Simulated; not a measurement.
aniline (C₆H₇N), singlet, at a GFN2-xTB geometry. Base run: PBE/STO-3G.

Geometry (Å):
```xyz
14

N      2.2690    -0.3459     0.2658
C      0.9176    -0.1272     0.0798
C      0.3238     1.0578     0.5149
C     -1.0392     1.2426     0.3941
C     -1.8358     0.2558    -0.1626
C     -1.2531    -0.9229    -0.5978
C      0.1091    -1.1162    -0.4810
H      2.6878    -1.0594    -0.3085
H      2.8393     0.4743     0.3941
H      0.9429     1.8304     0.9495
H     -1.4831     2.1670     0.7350
H     -2.9007     0.4046    -0.2577
H     -1.8649    -1.6985    -1.0357
H      0.5609    -2.0373    -0.8222
```
Charge 0, spin multiplicity 1.
All else is at the program's defaults.
Base energy -283.66664 Eh.

Variants of this job, named by their change:

```csv
change,ΔE vs base (mEh)
base,0.000
fitting.mean_field = def2-universal-JKFIT,-2.189
"final_grid = 10, 20, 41",0.000
lower_state_search = full,0.000
nuclear_model = gaussian,0.017
"point_charge = charge:-1.0 position_ang:-4.0684, 4.0536, 1.5272",-0.647
"final_grid = 6, 12, 29",-0.042
lower_state_search = light,0.000
accuracy = high,0.003
"point_charge = charge:0.5 position_ang:-1.6196, 5.6799, 0.7693",-0.929
lower_state_search = off,0.000
```
